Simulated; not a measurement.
Program: an electronic-structure code.

The input (input.yaml):

```yaml
crystal:
  periodic: [false, false, false]
  atoms:
    - { symbol: B, position_ang: [0.111364, -0.267136, 0.113664] }
    - { symbol: "N", position_ang: [-0.060194, -0.072492, 1.527875] }
    - { symbol: H, position_ang: [-0.98623, 0.050393, 1.996988] }
    - { symbol: H, position_ang: [0.733273, 0.19622, 2.153251] }
    - { symbol: O, position_ang: [1.423461, -0.221248, -0.395741] }
    - { symbol: H, position_ang: [1.320493, -0.421332, -1.404765] }
    - { symbol: O, position_ang: [-0.936241, -0.527424, -0.794334] }
    - { symbol: H, position_ang: [-1.815826, -0.53558, -0.253338] }
basis:
  gaussian: { orbitals: STO-3G }
hamiltonian:
  xc: blyp
  dispersion: d4
md:
  timestep: 1.0
  n_steps: 25
  ensemble: nve
  temperature: 300.0
  initial_velocities: maxwell_boltzmann
  seed: 289348
  friction: 0.005
  temperature_schedule: [{ n_steps: 10, end_temperature: 100.0 }]
```

Launched with:

```bash
$ dft run input.yaml --threads 1 --pin off --max-ram 2048MiB --backend cpu --events-out ev --progress --plain --runs-dir out
```

Problem. What happens when this is run?

Solution. The input was rejected before any iteration.

```
Error: invalid value for `md.friction`: only applies to ensemble: nvt_langevin or npt_langevin — drop it or switch ensemble
```

Cost: the BLYP-D4/STO-3G dynamics run behind this (8 atoms in its input) lasted 0.02 s of wall time on one thread of Intel Xeon 6975P-C (Granite Rapids). The host was shared, and the program was a development build.
